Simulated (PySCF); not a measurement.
# Spin-Hamiltonian simulation

Molecule: `CCOC(=O)c1cccc(F)c1`, C9H9FO2.

Geometry (Å), atoms numbered from 1 in this order:
```xyz
21

C     3.546    0.864   -0.829
C     2.688   -0.371   -0.744
O     1.379    0.029   -0.345
C     0.469   -0.942   -0.233
O     0.709   -2.104   -0.443
C    -0.866   -0.423    0.178
C    -1.904   -1.344    0.350
C    -3.166   -0.899    0.731
C    -3.401    0.459    0.941
C    -2.355    1.359    0.763
F    -2.576    2.657    0.960
C    -1.088    0.941    0.385
H     3.605    1.369    0.146
H     3.138    1.575   -1.562
H     4.565    0.594   -1.140
H     3.077   -1.098   -0.012
H     2.621   -0.898   -1.709
H    -1.695   -2.401    0.178
H    -3.980   -1.613    0.868
H    -4.382    0.835    1.239
H    -0.286    1.668    0.254
```

Calculated, not measured (PySCF 2.14.0 with density-fitted response routines): J couplings at B3LYP/pcJ-1 (spin–dipole term only in couplings to heteroatoms), structure optimised with PBE0-D3(BJ)/def2-SVP, KT2/pcSseg-2 with gauge-including orbitals. Equivalent nuclei averaged, one conformer, no solvent model, no relativistic terms.

Referencing at the same level of theory: 1H (31.18 ppm) vs TMS.

Shifts (ppm): F11 -138.1, H18 8.04, H19 7.34, H20 7.10, H21 7.72.
Couplings (Hz): F11–H18: -0.3; F11–H19: 5.0; F11–H20: 8.3; F11–H21: 9.6; H18–H19: 8.7; H18–H20: 0.8; H18–H21: 1.2; H19–H20: 9.2; H19–H21: 0.4; H20–H21: 2.6.

The 5-spin Hamiltonian (Zeeman plus full scalar coupling among like nuclei) was diagonalised exactly; lines are Lorentzian, 0.4 Hz wide, and the maxima above 3 % are listed with the tallest set to 100.

Task: Give the 1H peak list of this spin system at 60 MHz.

Result: 
δ in ppm (height): 8.138 (32), 8.116 (57), 8.106 (31), 8.098 (32), 8.090 (30), 8.005 (57), 7.982 (100), 7.958 (56), 7.836 (31), 7.827 (32), 7.816 (31), 7.803 (33), 7.795 (39), 7.785 (45), 7.779 (39), 7.765 (30), 7.676 (30), 7.667 (34), 7.656 (31), 7.645 (31), 7.634 (37), 7.625 (41), 7.617 (35), 7.606 (31), 7.547 (20), 7.537 (21), 7.461 (22), 7.453 (24), 7.417 (6), 7.395 (55), 7.386 (50), 7.326 (10), 7.309 (55), 7.301 (49), 7.266 (47), 7.252 (88), 7.222 (51), 7.211 (45), 7.184 (46), 7.174 (48), 7.163 (41), 7.117 (46), 7.093 (50), 7.075 (44), 7.053 (43), 7.033 (10), 6.965 (16), 6.940 (12), 6.923 (16), 6.901 (12)

Task: And at 400 MHz?

Result: 
Hz from δ = 0 (height): 3221.6 (54), 3221.3 (58), 3220.4 (95), 3219.6 (59), 3219.3 (55), 3212.8 (59), 3212.7 (62), 3211.8 (100), 3210.9 (64), 3210.7 (61), 3094.9 (47), 3094.5 (49), 3093.7 (49), 3093.3 (49), 3092.3 (51), 3091.9 (51), 3091.1 (49), 3090.7 (47), 3085.3 (48), 3084.9 (49), 3084.1 (49), 3083.7 (49), 3082.7 (51), 3082.3 (51), 3081.5 (49), 3081.1 (47), 2947.8 (43), 2947.4 (43), 2942.8 (43), 2942.4 (43), 2939.1 (48), 2938.7 (82), 2938.2 (58), 2934.1 (48), 2933.7 (83), 2933.2 (57), 2929.9 (49), 2929.6 (49), 2924.9 (48), 2924.5 (48), 2850.2 (44), 2849.4 (45), 2847.6 (44), 2846.8 (44), 2842.0 (47), 2841.1 (76), 2840.2 (42), 2839.4 (48), 2838.5 (77), 2837.7 (38), 2832.8 (37), 2831.9 (37), 2830.2 (37), 2829.3 (36)

Task: Among coupled protons with different shifts, which pair is furthest from first order, and how does the field change that?

Result: H19 and H20: Δν/J is about 1.6 at 60 MHz (strongly coupled) and 10.4 at 400 MHz (close to first order). J in Hz doesn't depend on the field, while Δν in Hz grows in proportion to it.

Unscaled 3J(H,H) at this level run about 10 % above measured values.

Wall times with 21 atoms in the input: B3LYP/pcJ-1 indirect spin-spin coupling, 3.4 min; KT2/pcSseg-2 NMR shielding, 6.2 min. They ran on 2 threads of AMD EPYC. Each time covers all that its run computed. The hosts were shared, so the times are rough.
